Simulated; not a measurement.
Results of a calculation; reference values are marked as such.
Question: Species: Th+. Configuration: [Rn] 5f1 6d1 7s1 (not the ground configuration). Level of theory: scalar-relativistic Kohn-Sham, PBEsol, spin-polarised, spherical densities, point nucleus; open shells are filled with parallel spins first (spin-orbit coupling, left out, can overturn this in heavy ions) (a radial shooting solver on a logarithmic mesh with Libxc functionals). Some entries of the table are withheld. Estimate them.

| orbital | occ. | eigenvalue (hartree) | <r> (bohr) | r(max) (bohr) |
|---|---|---|---|---|
| 1s up | 1 | -4043.525 | 0.01409 | 0.008439 |
| 1s down | 1 | -4043.525 | 0.01409 | 0.008439 |
| 2s up | 1 | -749.8607 | 0.05919 | 0.04992 |
| 2s down | 1 | -749.8601 | 0.05919 | 0.04992 |
| 2p up | 3 | -627.2789 | 0.05487 | 0.04243 |
| 2p down | 3 | -627.2784 | 0.05487 | 0.04243 |
| 3s up | 1 | -187.9674 | 0.1527 | 0.1412 |
| 3s down | 1 | -187.9648 | 0.1527 | 0.1412 |
| 3p up | 3 | -153.7620 | 0.1565 | 0.1435 |
| 3p down | 3 | -153.7593 | 0.1565 | 0.1435 |
| 3d up | 5 | -123.1565 | 0.1422 | 0.1171 |
| 3d down | 5 | -123.1542 | 0.1422 | 0.1171 |
| 4s up | 1 | -47.28540 | 0.3317 | 0.3148 |
| 4s down | 1 | -47.28313 | 0.3317 | 0.3148 |
| 4p up | 3 | -36.10736 | 0.3566 | 0.3356 |
| 4p down | 3 | -36.10530 | 0.3566 | 0.3357 |
| 4d up | 5 | -24.54319 | 0.3708 | 0.3391 |
| 4d down | 5 | -24.54093 | 0.3708 | 0.3391 |
| 4f up | 7 | -12.15806 | 0.3703 | 0.2961 |
| 4f down | 7 | -12.15495 | 0.3703 | 0.2962 |
| 5s up | 1 | -10.46703 | 0.6975 | 0.6595 |
| 5s down | 1 | -10.45695 | 0.6972 | 0.6594 |
| 5p up | 3 | -7.06398 | 0.7860 | 0.7329 |
| 5p down | 3 | -7.05069 | 0.7855 | 0.7327 |
| 5d up | 5 | -3.41442 | 0.9330 | 0.8357 |
| 5d down | 5 | -3.39674 | 0.9319 | 0.8351 |
| 6s up | 1 | -1.82036 | 1.552 | 1.420 |
| 6s down | 1 | -1.79213 | 1.548 | 1.419 |
| 6p up | 3 | (1) | (2) | 1.699 |
| 6p down | 3 | (3) | (4) | 1.694 |
| 7s up | 1 | -0.34841 | 3.830 | 3.454 |
| 6d up | 1 | -0.30251 | 3.062 | (5) |
| 7s down | 0 | -0.29356 | 3.849 | 3.466 |
| 5f up | 1 | -0.27179 | 1.728 | 1.177 |
| 6d down | 0 | -0.25234 | 3.029 | (6) |
| 5f down | 0 | -0.24033 | 1.680 | 1.171 |

Answer: 
(1) 6p up eigenvalue (hartree): -1.01583
(2) 6p up <r> (bohr): 1.915
(3) 6p down eigenvalue (hartree): -0.98143
(4) 6p down <r> (bohr): 1.900
(5) 6d up r(max) (bohr): 2.498
(6) 6d down r(max) (bohr): 2.446

The calculation behind this took 0.42 s of wall time on one thread (processor not recorded).
